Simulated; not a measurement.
Born–Oppenheimer molecular dynamics of C2H6SSi2 (11 atoms, charge 0, multiplicity 1). It goes on from the last frame of an earlier run, with new velocities.

Method: RKS B3LYP-D4/STO-3G.

```yaml
ensemble: NVT, Langevin thermostat
time_step: 1 fs
steps_asked: 166
set_temperature: 400 K
friction: 0.001 /fs
seed: 503389
```

First frame:

```xyz
11
Properties=species:S:1:pos:R:3
C -0.807 2.071 0.561
C -0.288 0.872 0.016
Si 0.260 -0.757 0.833
Si 0.815 -1.410 -1.166
S -0.356 0.407 -1.747
H -0.789 2.270 1.635
H -1.041 2.925 -0.072
H -0.831 -1.583 1.319
H 1.102 -0.554 1.998
H 2.167 -1.453 -1.690
H 0.157 -2.580 -1.698
```

Task: How far do the bonds stretch over the last three quarters of this one trajectory? (Pairs bonded in most of those frames.)

Result: 
| bond | mean (Å) | spread (Å) | shortest | longest |
| --- | --- | --- | --- | --- |
| C1–C2 | 1.347 | 0.043 | 1.27 | 1.42 |
| C1–H6 | 1.099 | 0.014 | 1.07 | 1.12 |
| C1–H7 | 1.101 | 0.018 | 1.07 | 1.13 |
| C2–Si3 | 1.896 | 0.029 | 1.84 | 1.95 |
| C2–S5 | 1.816 | 0.027 | 1.77 | 1.87 |
| Si3–Si4 | 2.266 | 0.074 | 2.15 | 2.37 |
| Si3–H8 | 1.452 | 0.024 | 1.41 | 1.49 |
| Si3–H9 | 1.451 | 0.034 | 1.40 | 1.51 |
| Si4–S5 | 2.169 | 0.012 | 2.15 | 2.19 |
| Si4–H10 | 1.451 | 0.010 | 1.43 | 1.47 |
| Si4–H11 | 1.450 | 0.013 | 1.43 | 1.48 |

Mean temperature of the second half: 295 K. The mean temperature of the second half is 26 % below the set value. A run of 0.17 ps of so small a system gives no equilibrium averages. Limits of this set-up: minimal basis.

Run time: 4.6 min on 1 thread of Arm Neoverse V2, on a shared host, peak memory 0.096 GiB.
